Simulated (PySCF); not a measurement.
Ions at one geometry of RaH2

PySCF 2.14.0, RKS PBE0, Ra CRENBL with ECP78, H def2-SVP; non-relativistic Hamiltonian with scalar-relativistic core potentials where named; density fitting; no spin-orbit coupling; singlets restricted, open shells unrestricted. The geometry is relaxed for charge 0, singlet, vacuum:

```xyz
3

Ra    0.0000    0.0000   -0.2334
H     1.9158    0.0000    1.1526
H    -1.9158    0.0000    1.1526
```

Energies count from the relaxed state; an electron taken off or put on is at rest in vacuum. Charges and spins are Mulliken's.

```
                     state  energy (eV)  spin squared  charge on Ra1 (e)  spin on Ra1 (e)  dipole about the centre of mass (D)
 charge 0, singlet, vacuum         0.00          0.00               0.82             0.00                                 7.71
charge +1, doublet, vacuum         7.02          0.78               1.38             0.01                                 3.34
```

What does the state charge -1, doublet, vacuum give?

energy (eV) -0.59, spin squared 0.75, charge on Ra1 (e) -0.12, spin on Ra1 (e) 0.92, dipole about the centre of mass (D) 0.83.

With an electron taken off (doublet) the charges change, summed by element, by Ra +0.56 e, H +0.44 e. The vertical ionisation energy is 7.02 eV, against −ε(HOMO) = 5.10 eV of the relaxed state. The level lies 1.9 eV too high, as is usual for semilocal functionals and global hybrids, which keep a self-interaction error.

With an electron put on (doublet) the charges change, summed by element, by Ra -0.94 e, H -0.06 e. The vertical electron affinity is 0.59 eV, against −ε(LUMO) = 1.59 eV of the relaxed state. The basis has no diffuse functions, which an added electron needs. The added electron's level lies above zero.

Open shells may have lower solutions than those found.

The PySCF run behind this (3 atoms in its input) took 1.9 s of wall time on 2 threads of Arm Neoverse V1. The host was shared with other jobs, which can slow a run.
